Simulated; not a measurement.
Input (PBE-QIDH/def2-TZVPD):

Input:
```yaml
crystal:
  periodic: [false, false, false]
  atoms:
    - {symbol: C, position_ang: [-1.25405650, -0.29367733, 1.27676876]}
    - {symbol: C, position_ang: [-0.66046714, -0.29964095, -0.13672418]}
    - {symbol: C, position_ang: [-0.97996087, 1.02452594, -0.83747062]}
    - {symbol: C, position_ang: [-1.27082627, -1.45848408, -0.93443264]}
    - {symbol: C, position_ang: [0.87160963, -0.51832115, -0.08582701]}
    - {symbol: C, position_ang: [1.64049168, 0.51056681, 0.71451207]}
    - {symbol: C, position_ang: [2.49274378, 1.36367139, 0.21670542]}
    - {symbol: H, position_ang: [-1.00124782, -1.21081895, 1.81448442]}
    - {symbol: H, position_ang: [-0.89292847, 0.55343732, 1.86159105]}
    - {symbol: H, position_ang: [-2.34280054, -0.22222479, 1.23249531]}
    - {symbol: H, position_ang: [-2.05983878, 1.17509798, -0.89938284]}
    - {symbol: H, position_ang: [-0.54893301, 1.87062318, -0.30124156]}
    - {symbol: H, position_ang: [-0.58082738, 1.03455308, -1.85455986]}
    - {symbol: H, position_ang: [-2.35400250, -1.34468774, -1.01520774]}
    - {symbol: H, position_ang: [-1.06899365, -2.41782281, -0.45235303]}
    - {symbol: H, position_ang: [-0.86127678, -1.49732730, -1.94638395]}
    - {symbol: H, position_ang: [1.06433211, -1.50436721, 0.35084697]}
    - {symbol: H, position_ang: [1.25643432, -0.54153791, -1.10788337]}
    - {symbol: H, position_ang: [1.45297428, 0.51758006, 1.78721480]}
    - {symbol: H, position_ang: [2.89990237, 1.61565115, -0.75081126]}
basis:
  gaussian:
    orbitals: def2-TZVPD
hamiltonian:
  xc: {name: PBE-QIDH}
magnetization: {spin_polarized: true, initial_magnetization: 1}
correlation: {electrons: outside_noble_gas}
```

Output:

```
Functional definition: PBE-QIDH
integrals: 1.81 GiB planned
2615 factors; integrals over basis functions are off by at most 1.2e-3 eV
0.58 GiB of the device are held for the grids
2.79 GiB of device memory are held for the factors and their scratch space
mean field: 4.82 GiB planned
mean field evaluation 1: about -7441.3884 eV, gradient 3.8e1 eV
mean field evaluation 2: about -7441.4341 eV, gradient 3.8e1 eV
mean field evaluation 4: about -7448.9033 eV, gradient 5.0e0 eV
mean field evaluation 8: about -7449.0668 eV, gradient 5.7e-1 eV
mean field evaluation 16: about -7449.0896 eV, gradient 1.6e-2 eV
mean field -7449.08958151 eV, -273.7489929463 hartree, gradient 7.5e-6 eV, S^2 0.803354; 0 other end points of the search recorded, 0 dependent functions left out
7 core orbitals not correlated
reference -7449.08960029 eV, -273.7489936362 hartree; 21, 20 occupied and 348, 349 virtual orbitals, 2615 factors
second order -35.19463524 eV of doubles, -0.00000000 eV of singles
Total energy: -7460.82114537 eV, -274.1801199660 hartree
```

It need not be the lowest isomer of its formula.
